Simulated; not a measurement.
## Energy profile

The step: CH₅F₂NSi ([CH3][NH][SiH]([F])[F]) → CH₅N ([CH3][NH2]) + SiF₂ (still joined by a long Si–N bond); bonds formed: N2–H4; bonds broken: Si1–H4; bonds weakened to dative contacts: Si1–N2 (atoms numbered as in the saddle structure below).

```json
{"atom": "Si1", "x (Å)": "-1.0699", "y (Å)": "0.7853", "z (Å)": "1.0573"}
{"atom": "N2", "x (Å)": "0.3415", "y (Å)": "-0.1996", "z (Å)": "0.4302"}
{"atom": "C3", "x (Å)": "0.6273", "y (Å)": "-0.6294", "z (Å)": "-0.9356"}
{"atom": "H4", "x (Å)": "-0.5544", "y (Å)": "-0.7174", "z (Å)": "1.3912"}
{"atom": "F5", "x (Å)": "-1.9864", "y (Å)": "0.7756", "z (Å)": "-0.2647"}
{"atom": "F6", "x (Å)": "-0.6001", "y (Å)": "2.3155", "z (Å)": "1.1886"}
{"atom": "H7", "x (Å)": "1.1718", "y (Å)": "-0.1226", "z (Å)": "1.0110"}
{"atom": "H8", "x (Å)": "-0.3165", "y (Å)": "-0.7562", "z (Å)": "-1.4656"}
{"atom": "H9", "x (Å)": "1.2148", "y (Å)": "0.1237", "z (Å)": "-1.4684"}
{"atom": "H10", "x (Å)": "1.1717", "y (Å)": "-1.5749", "z (Å)": "-0.9440"}
```

Electronic energies by CCSD(T) at an estimated basis limit (MP2 extrapolated from triple and quadruple zeta, plus CCSD(T) − MP2 in triple zeta), on PBE0-D4/def2-TZVP structures; CH5F2NSi, closed shell; no counterpoise correction. Computed with an electronic-structure code (basis: def2-TZVPP and def2-QZVPP); correlated methods freeze the cores. Extrapolation: Hartree–Fock as exp(−7.88 √X), correlation as X^−2.97.

Task: Give the profile in eV, counted from the start structure. (Judge from chemistry; the value comes from the calculation.)

Result: The calculation gives:
```
                                                                                                                           point     eV
                                                                                                                 start structure  0.000
                                                                                                                          saddle  3.258
                                                                                                                   end structure  1.391
separated: SiF2 (linked as [F][Si][F]; Si1, F5, F6; singlet) + CH5N (linked as [CH3][NH2]; N2, C3, H4, H7, H8, H9, H10; singlet)  2.316
```

T1 diagnostic: at most 0.015. The restricted Hartree–Fock reference is unstable towards an unrestricted one at one or more of these structures.

Losses and insertions of silylenes and their heavier kin drive the gas-phase chemistry of silicon and germanium vapour deposition.

For scale, one of the runs: CCSD(T)/def2-TZVPP, 236 basis functions (an equivalent command: `dft run in.yaml --threads 4`). Hardware: 4 CPU threads, shared host. Wall time 35 s; peak host memory 5 GiB.
